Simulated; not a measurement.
Species: Sn3+. Configuration: [Kr] 4d10 5s1. Calculated with a radial shooting solver on a logarithmic mesh with Libxc functionals: non-relativistic Kohn-Sham, RPBE, spin-polarised, spherical densities, point nucleus; open shells are filled with parallel spins first (spin-orbit coupling, left out, can overturn this in heavy ions); relativity is left out, which matters for an element this heavy.

Local quantities along the radius. ELF = 1/(1 + alpha^2) is the electron localisation function; alpha = (tau - tau_W)/tau_unif compares the Pauli kinetic energy density with that of the uniform gas (summed over spins); -r V(r) is the screened charge that the Kohn-Sham potential of spin up presents (atomic units); s = |grad rho|/(2 (3 pi^2)^(1/3) rho^(4/3)) is the reduced gradient.

r (bohr)	ELF	alpha	-r V(r)	s
0.002696	0.999	0.02421	49.38	0.3974
0.003567	0.999	0.02723	49.16	0.4088
0.004719	0.999	0.03183	48.88	0.4243
0.006244	0.998	0.03915	48.51	0.4455
0.008262	0.997	0.05151	48.03	0.4745
0.01093	0.995	0.07401	47.40	0.5143
0.01446	0.986	0.1190	46.59	0.5682
0.01914	0.954	0.2188	45.57	0.6366
0.02532	0.827	0.4571	44.29	0.7040
0.0335	0.516	0.9678	42.70	0.7014
0.04468	0.315	1.476	40.72	0.5130
0.05912	0.434	1.142	38.46	0.3030
0.07823	0.686	0.6765	35.84	0.3042
0.1035	0.734	0.6015	32.79	0.4302
0.1369	0.494	1.013	29.37	0.5169
0.1812	0.330	1.424	25.68	0.3295
0.2398	0.603	0.8107	21.97	0.2333
0.3172	0.766	0.5526	18.28	0.4271
0.4197	0.503	0.9941	14.80	0.7161
0.5554	0.188	2.080	11.58	0.4109
0.7348	0.659	0.7200	8.955	0.2212
0.9722	0.769	0.5480	6.667	0.4842
1.297	0.558	0.8899	5.052	0.8407
1.716	0.259	1.693	4.194	1.257
2.27	0.222	1.872	3.786	1.735
3.004	0.397	1.233	3.479	2.958
3.974	0.558	0.8909	3.531	6.874
5.259	0.433	1.145	3.225	23.60

On this mesh the ELF has minima near r = 0.045, 0.18, 0.56, 2.0 bohr, which separate the shells, and maxima near 0.090 (0.74), 0.32 (0.77), 0.85 (0.77), 4.0 (0.56).

Cost: the calculation behind this took 0.23 s (wall time) on one thread (processor not recorded).
